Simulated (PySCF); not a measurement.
Species: C2H11BP2Si.
InChI=1S/C2H11BP2Si/c1-3(2)5-6-4/h5H,4,6H2,1-2H3

Torsions of this conformer, `[CH3:1][B:2]([CH3:3])[PH:4][SiH2:5][PH2:6]`: C1–B2–P4–Si5 -121°, B2–P4–Si5–P6 43°, H–P6–Si5–P4 70°, H–P6–Si5–P4 165°.

The closed-shell ground state was solved at several levels (PySCF, density fitting, gas phase, non-relativistic). Isolated species at its PBE0-D3(BJ)/def2-SVP geometry (one conformer only).

```tsv
level	basis functions	total energy (Eh)	HOMO (eV)	LUMO (eV)	gap (eV)	dipole (D)
PBE0/def2-TZVP	270	-1079.4549	-7.01	-1.11	5.90	0.71
KT2/pcSseg-1	178	-1089.9728	-6.08	-2.04	4.04	0.91
PBE0/def2-SVP	151	-1079.0086	-6.96	-0.99	5.97	0.89
B3LYP/def2-SVPD	220	-1079.6025	-6.81	-1.28	5.53	0.66
CAM-B3LYP/def2-SVPD	220	-1079.4746	-8.21	-0.01	8.20	0.70
HF/def2-SVPD	220	-1076.8923	-9.32	2.12	11.44	0.74
```

Task: What might BHandHLYP/def2-SVPD (220 basis functions) give for the same quantities?

Result: Total energy -1079.4608 Eh, HOMO -7.91 eV, LUMO -0.09 eV, gap 7.82 eV, dipole 0.69 D.

Task: Over all these levels, which gives the widest orbital gap and which the narrowest?

Result: HF/def2-SVPD (Hartree–Fock, all exact exchange) has the widest, 11.44 eV, and KT2/pcSseg-1 (GGA) the narrowest, 4.04 eV. Functional and basis both differ between the two, so the spread mixes both effects.

Task: In the def2-SVPD basis, how does the gap go with the fixed share of exact exchange?

Result: B3LYP (20 %) 5.53 eV; BHandHLYP (50 %) 7.82 eV; HF (100 %) 11.44 eV. Each rise in the share widens the gap here.

Task: How far do the dipole and the HOMO energy spread over the levels?

Result: The dipole runs from 0.66 to 0.91 D (mean 0.76 D) and the HOMO from -9.32 to -6.08 eV.

Wall time of the runs with 17 atoms in the input: TDDFT PBE0/def2-SVP, 24 s; KT2/pcSseg-1 NMR shielding, 27 s; TDDFT HF/def2-SVPD, 40 s; TDDFT PBE0/def2-TZVP, 61 s; TDDFT BHandHLYP/def2-SVPD, 2.2 min; TDDFT B3LYP/def2-SVPD, 2.4 min; TDDFT CAM-B3LYP/def2-SVPD, 3.7 min. They ran on one thread of Arm Neoverse V1 or Arm Neoverse V2 (where recorded). Each time covers all that its run computed. Some hosts were shared with other jobs, which can slow a run.
